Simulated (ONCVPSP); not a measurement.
bromine (Br): ONCV pseudisation with PBE, scalar-relativistic reference atom.

* Element: Br
* Generator: ONCVPSP 4.0.1
* Type: optimised norm-conserving Vanderbilt (ONCV)
* Functional: PBE
* Relativity: scalar-relativistic
* Frozen core: [Ar]
* Valence charge: 17
* Reference configuration: 3d10 4s2 4p5
* Partial waves: 4s: rc 1.15 bohr, ncon 4, nbas 8, qcut 5.5 1/bohr, 2 projectors, debl 1 Ha; 4p: rc 1.40 bohr, ncon 4, nbas 8, qcut 5.7 1/bohr, 2 projectors, debl 1.4 Ha; 3d: rc 0.95 bohr, ncon 4, nbas 8, qcut 13 1/bohr, local
* Local potential: the d channel
* Core correction: Teter function, parameters optimised by the program

All-electron outer shells of the reference configuration (PBE, scalar-relativistic, ld1.x):

```
shell  level (eV)  outermost node (bohr)  outermost maximum (bohr)
   3s     -238.08                   0.23                      0.48
   3p     -173.49                   0.21                      0.48
   3d      -66.72                      –                      0.43
   4s      -20.13                   0.67                      1.41
   4p       -7.86                   0.70                      1.66
```

Question: Does this generation succeed?

Answer: No. ONCVPSP 4.0.1 stopped with "optimize: ERROR ps0norm > uunorm, code will stop": the continuity conditions at rc already need more norm inside rc than the all-electron wave has, so norm conservation cannot be met. It happened in the s channel.

The ONCVPSP run behind this lasted 0.2 s of wall time on one thread (processor not recorded).
